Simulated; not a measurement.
Question: The curium ion Cm3+, [Rn] 5f7. Calculated with a radial shooting solver on a logarithmic mesh with Libxc functionals: non-relativistic Kohn-Sham, exchange-only B88, spin-polarised, spherical densities, point nucleus. Every spin shell is full or empty, so the densities are truly spherical. Functionals are evaluated on that one density, not self-consistently. Rank these exchange functionals by their error against the exact value of the orbitals, and give that value: LDA, PBEsol, revPBE, RPBE, PW86, OPTX, WC, AM05, SOGGA, B86b, TPSS, MS2, Tao-Mo.

Answer: Exact: -461.895 hartree. From best to worst, with 100 (|E| - |E exact|)/|E exact| (equal figures are ties): B86b -0.02, RPBE -0.24, revPBE -0.27, PW86 -0.46, TPSS -0.48, WC -0.58, MS2 -0.68, Tao-Mo -0.83, PBEsol -1.68, SOGGA -1.68, OPTX +2.10, AM05 -3.34, LDA -3.51.

The run behind this needed 0.3 s (wall time) on one thread of Arm Neoverse V2. The host was shared with other jobs.
